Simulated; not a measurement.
Reaction (substitution at a C–B bond): `CB(F)[SiH3]` + `C=C[Si](N)(O)F` → `C=C[Si](N)(F)OC` + `FB[SiH3]`

Gas-phase electronic energies from the program, PBE0-D4/def2-TZVP geometries. CCSD(T)/CBS is the MP2 limit (def2-TZVPP, def2-QZVPP) plus CCSD(T) − MP2 in def2-TZVPP, frozen cores. DFT in def2-TZVPP. B3LYP here is the variant with VWN-RPA as its local correlation; programs differ in this. One conformer a species, not always the lowest.

```json
{"level": "PBE0-D4", "ΔE (eV)": "1.20"}
{"level": "B3LYP-D4", "ΔE (eV)": "1.11"}
```

(1) What does CCSD(T)/CBS give? (Estimate.)

Largest T1 diagnostic among the species: 0.014.

## Answers

(1) Computed: +1.18 eV. The listed levels differ from it by 0.02, -0.07 eV.

In def2-TZVPP, CCSD(T) changes the Hartree–Fock value by +0.14 eV (the triples alone add +0.01 eV) and MP2 changes it by +0.20 eV.

CCSD(T)/CBS has its own doubt, a few kJ/mol and more with outer-core shells, so smaller differences from it don't rank the levels.

Wall times of runs on species here: PBE0-D4/def2-TZVP vibrational analysis (3 runs), 35 s to 3.8 min each. They ran on 2 to 4 threads (processor not recorded). Development build of the program.
